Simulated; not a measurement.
Reaction (redistribution): `C=C[SiH](Cl)N[SiH2]Cl` + `[SiH3][SiH2]Br` → `C=C[SiH](Cl)Br` + `[SiH3][SiH2]N[SiH2]Cl`

Computed with an electronic-structure code on PBE0-D4/def2-TZVP structures; ΔE is electronic, products minus reactants. CCSD(T)/CBS adds triple-zeta CCSD(T) − MP2 to the extrapolated MP2 energy (def2 sets, frozen cores). DFT in def2-TZVPP. B3LYP here is the variant with VWN-RPA as its local correlation; programs differ in this. For Br outer-core shells are correlated without core-valence functions, which leaves a few kJ/mol of doubt a bond. Scalar relativity is left out up to krypton. One conformer a species, not always the lowest.

**Question.** Is it downhill or uphill in electronic energy at CCSD(T)/CBS, and by how much? (Estimate.)

**Answer.** The calculation gave: Uphill: ΔE = +0.16 eV.

**Question.** What do these levels give: PBE-D4, PBE0-D4, B3LYP-D4, ωB97M-V, B2PLYP, r2SCAN? (An estimate is asked.)

**Answer.** The calculation gave: PBE-D4 0.13, PBE0-D4 0.15, B3LYP-D4 0.16, ωB97M-V 0.16, B2PLYP 0.17, r2SCAN 0.15 eV.

Largest T1 diagnostic among the species: 0.011.

In def2-TZVPP, CCSD(T) changes the Hartree–Fock value by −0.06 eV (the triples alone add −0.01 eV) and MP2 changes it by −0.07 eV.

Wall times of runs on species here: PBE0-D4/def2-TZVP vibrational analysis (3 runs), 2.5 to 6.3 min each. They ran on 2 to 4 threads of Arm Neoverse V2 (where recorded). Some shared hosts; development build.
